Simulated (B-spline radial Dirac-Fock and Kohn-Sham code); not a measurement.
**X-ray form factors of lawrencium in several charge states**

The computed values come from a radial finite-basis atomic code: Dirac-Fock densities.

Configurations: Lr⁶⁷⁺ [Ar] 3d10 4s2 4p6; Lr⁶⁸⁺ [Ar] 3d10 4s2 4p5; Lr⁷⁰⁺ [Ar] 3d10 4s2 4p3; Lr⁷³⁺ [Ar] 3d10 4s2. The first column is f₀ of Lr⁶⁷⁺, the others are differences from it.

```csv
s (Å⁻¹),Lr⁶⁷⁺,Δ Lr⁶⁸⁺,Δ Lr⁷⁰⁺,Δ Lr⁷³⁺
0,36.000,-1.000,-3.000,-6.000
0.05,35.983,-0.999,-2.996,-5.991
0.1,35.933,-0.994,-2.983,-5.966
0.15,35.849,-0.987,-2.961,-5.924
0.2,35.732,-0.977,-2.931,-5.865
0.25,35.583,-0.964,-2.893,-5.790
0.3,35.402,-0.948,-2.847,-5.700
0.35,35.190,-0.930,-2.793,-5.594
0.4,34.949,-0.910,-2.732,-5.475
0.45,34.679,-0.887,-2.664,-5.342
0.5,34.382,-0.862,-2.590,-5.197
0.6,33.712,-0.806,-2.426,-4.873
0.7,32.951,-0.744,-2.242,-4.511
0.8,32.112,-0.678,-2.044,-4.122
0.9,31.210,-0.608,-1.838,-3.714
1,30.260,-0.537,-1.627,-3.297
1.1,29.274,-0.467,-1.417,-2.881
1.2,28.268,-0.398,-1.212,-2.473
1.4,26.242,-0.271,-0.830,-1.712
1.6,24.267,-0.164,-0.508,-1.063
```
